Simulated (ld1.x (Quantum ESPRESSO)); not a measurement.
Results of a calculation; reference values are marked as such.
# Pseudopotentials across the periodic table

Generated with ld1.x 7.5 (TM, RRKJ, ultrasoft, PAW), atompaw 4.2 or ONCVPSP 4.0.1. The cutoff is in Ry: for ld1.x and atompaw files where the sum of valence levels is converged to 10 mRy in a Bessel basis, for ONCV files where the hardest occupied wave has 1 mHa per electron of residual kinetic energy. The error is the largest all-electron minus pseudo excitation energy over each file’s own four to seven test configurations (ionisations up to +4, promotions, holes and added fractions of an electron), all of which were solved. The labels leave out finer settings (local radius, basis sizes, second energies), which also bear on the numbers. Spin-polarised tests are not counted. The rows are a selection from randomly drawn settings: files with unsolved tests, undetermined cutoffs or missed reference levels are left out.

```tsv
element	potential	cutoff (Ry)	largest error (meV)	bound ghosts
Si	PAW, PBE, non-relativistic, rc 1.60/1.70 (sp), local smoothed, core correction yes, reference 3s2 3p2	12	-32	none
Cs	PAW, PBE, scalar-relativistic, rc 2.90/3.25/3.95 (spd), local smoothed, core correction yes, reference 5s2 5p6 5d0 6s0.75 6p0.25	8	-15	none
Fr	TM, PBEsol, scalar-relativistic, rc 1.95/2.55/3.20 (spd), local d, core correction yes, reference 6s2 6p6 6d0 7s0 7p0	35	+339	none
```

(1) Fill in the row for Cl: ultrasoft, LDA (PZ), scalar-relativistic, rc 1.45/1.20/1.35 (spd), local smoothed, core correction yes, reference 3s1.5 3p5.5.

(2) Fill in the row for K: TM semilocal, PBEsol, scalar-relativistic, rc 3.10/1.95/2.40/3.20 (spdf), local p, core correction yes, reference 3p6 4s1 4p0.

(3) Fill in the row for Fe: TM semilocal, revPBE, scalar-relativistic, rc 1.65/3.15/1.45 (spd), local d, core correction no, reference 3d6 4s1.75 4p0.

Answers

(1) cutoff 18 Ry, largest error +15 meV, bound ghosts: none.

(2) cutoff 25 Ry, largest error -108 meV, bound ghosts: none.

(3) cutoff 110 Ry, largest error -531 meV, bound ghosts: none.

Cost: 6 timed runs behind this took 0.97 to 2.8 s of wall time each (median 1.2 s), on one thread (processor not recorded).
